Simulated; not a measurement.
Values are calculated unless marked as measured or tabulated.
Correlation energies from several functionals, in hartree. Species: Ra [Rn] 7s2; Ar [Ar]; U59+ [Ar] 3d10 4s2 4p3. Code: a radial shooting solver on a logarithmic mesh with Libxc functionals. Model: non-relativistic Kohn-Sham, r2SCAN, spin-polarised, spherical densities, point nucleus; meta-GGA in the generalised Kohn-Sham scheme. Every spin shell is full or empty, so the densities are truly spherical. Functionals are evaluated on that one density, not self-consistently.

| functional | Ra | Ar | U59+ |
|---|---|---|---|
| PW92 | -9.1811 | -1.4244 | -4.2913 |
| VWN5 | -9.2170 | -1.4309 | -4.3044 |
| Wigner | -4.7324 | -0.93022 | -1.7710 |
| PBE | -5.4283 | -0.70600 | -1.9068 |
| LYP | -4.7539 | -0.75121 | -1.8762 |
| P86 | -6.1091 | -0.80136 | -2.5367 |
| PW91 | -5.8205 | -0.77019 | -2.2012 |
| AM05 | -8.6609 | -1.2945 | -3.9944 |
| SCAN | -5.4623 | -0.69140 | -1.9472 |
| r2SCAN | -5.4825 | -0.69787 | -1.9559 |
| B95 | -6.7565 | -0.81696 | -2.8550 |
| Tao-Mo | -5.3088 | -0.65157 | -1.8446 |

Cost: 3 timed runs behind this took 0.09 to 0.2 s of wall time each, on one thread (processor not recorded).
